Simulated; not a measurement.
`F/C(Cl)=C\[SiH3]` → `F[C@H]1[SiH2][C@@H]1Cl`  (isomerisation)

Computed with an electronic-structure code on PBE0-D4/def2-TZVP structures; ΔE is electronic, products minus reactants. CBS: MP2 limit from def2 TZ/QZ plus the TZ coupled-cluster correction, frozen cores. DFT in def2-TZVPP.

```
             level  ΔE (kcal/mol)
           PBE0-D4           17.2
           ωB97X-V           18.3
    MP2/def2-TZVPP           20.0
SCS-MP2/def2-QZVPP           20.6
```

(1) What does CCSD(T)/CBS give? (Best estimate.)

Largest T1 diagnostic among the species: 0.012.

Results:

(1) Computed: +19.5 kcal/mol. The listed levels differ from it by -2.3, -1.2, 0.5, 1.1 kcal/mol.

In def2-TZVPP, CCSD(T) changes the Hartree–Fock value by −4.3 kcal/mol (the triples alone add +0.1 kcal/mol) and MP2 changes it by −5.1 kcal/mol.

CCSD(T)/CBS has its own doubt, a few kJ/mol and more with outer-core shells, so smaller differences from it don't rank the levels.

Wall-clock times of runs on species here (9 atoms): PBE0-D4/def2-TZVPP single point (2 runs), 2.1 to 3.1 s each; PBE0-D4/def2-TZVP vibrational analysis, 2 min. They ran on 4 threads of Arm Neoverse V2 or Intel Xeon Platinum 8259CL (where recorded). Some hosts were shared, and the program was a development build.
